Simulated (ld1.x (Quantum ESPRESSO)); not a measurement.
americium (Am) TM: all-electron and pseudo phase curves

- Element: americium
- Generator: ld1.x (Quantum ESPRESSO) 7.5
- Type: norm-conserving Troullier–Martins (Kleinman–Bylander form)
- Functional: LDA (PZ)
- Relativity: scalar-relativistic
- Frozen core: [Xe] 4f14 5d10
- Valence charge: 17
- Reference configuration: 5f6 6s2 6p6 6d1 7s2 7p0
- Partial waves: 6p (bound): rc 2.00 bohr; 6d (bound): rc 2.45 bohr; 5f (bound): rc 0.90 bohr; 6s (bound): rc 1.65 bohr
- Local potential: the s channel
- Core correction: Bessel-smoothed model core inside 0.45 bohr

Occupied shells without a wave of their own: 7s. They enter only through the test configuration that unscreens the potential, and ld1.x also counts them in the model core charge.

The phase is arctan(r·u′/u) with u = r·R(r), unwrapped; energies in Ry, scanned from -6 to 5 Ry. A pole is an energy at which the radial function vanishes at the test radius. The pseudo phase is shifted by a multiple of π to meet the all-electron one at the reference energy, and phase errors are pseudo minus all-electron; the curves can meet again beyond the range given. Levels narrower than the energy grid can be missing from the lists of poles.

```json
{"channel": "s", "radius (bohr)": "2.66", "reference energy (Ry)": "-3.99", "poles, all-electron": "-3.87, 3.87", "poles, pseudo": "-3.87, 3.34", "unbroken range about the reference energy with phases within 0.05 rad": "below -0.3", "phase error 1 Ry above the reference energy (rad)": "-0.001"}
{"channel": "p", "radius (bohr)": "2.66", "reference energy (Ry)": "-1.87", "poles, all-electron": "-1.43", "poles, pseudo": "-1.43", "unbroken range about the reference energy with phases within 0.05 rad": "below 1.2", "phase error 1 Ry above the reference energy (rad)": "-0.002"}
{"channel": "d", "radius (bohr)": "2.66", "reference energy (Ry)": "-0.17", "poles, all-electron": "1.44", "poles, pseudo": "1.40", "unbroken range about the reference energy with phases within 0.05 rad": "below 3.2", "phase error 1 Ry above the reference energy (rad)": "-0.004"}
{"channel": "f", "radius (bohr)": "2.66", "reference energy (Ry)": "-0.45", "poles, all-electron": "-0.31", "poles, pseudo": "-0.31", "unbroken range about the reference energy with phases within 0.05 rad": "below 2.2", "phase error 1 Ry above the reference energy (rad)": "+0.001"}
```

ld1.x takes every shell without a wave as core, so the model core holds the 7s electrons as well and exchange and correlation see them twice. This cancels in the reference configuration, but the file is broken for other ones, and its errors say nothing about a proper core correction.

Phases in the s channel:

| E (Ry) | all-electron | pseudo |
| --- | --- | --- |
| -6.00 | 1.386 | 1.386 |
| -5.48 | 1.368 | 1.368 |
| -4.96 | 1.338 | 1.337 |
| -4.44 | 1.244 | 1.244 |
| -3.92 | -1.509 | -1.509 |
| -3.40 | -1.724 | -1.725 |
| -2.88 | -1.776 | -1.777 |
| -2.36 | -1.818 | -1.820 |
| -1.84 | -1.868 | -1.871 |
| -1.32 | -1.939 | -1.946 |
| -0.80 | -2.059 | -2.076 |
| -0.28 | -2.312 | -2.367 |
| 0.24 | -2.965 | -3.147 |
| 0.76 | -3.893 | -4.036 |
| 1.28 | -4.312 | -4.384 |
| 1.80 | -4.487 | -4.533 |
| 2.32 | -4.579 | -4.616 |
| 2.84 | -4.638 | -4.671 |
| 3.36 | -4.679 | -4.714 |
| 3.88 | -4.713 | -4.750 |
| 4.40 | -4.742 | -4.787 |
| 4.92 | -4.769 | -4.827 |

The calculation behind this took 2.8 s (wall time) on one thread (processor not recorded).
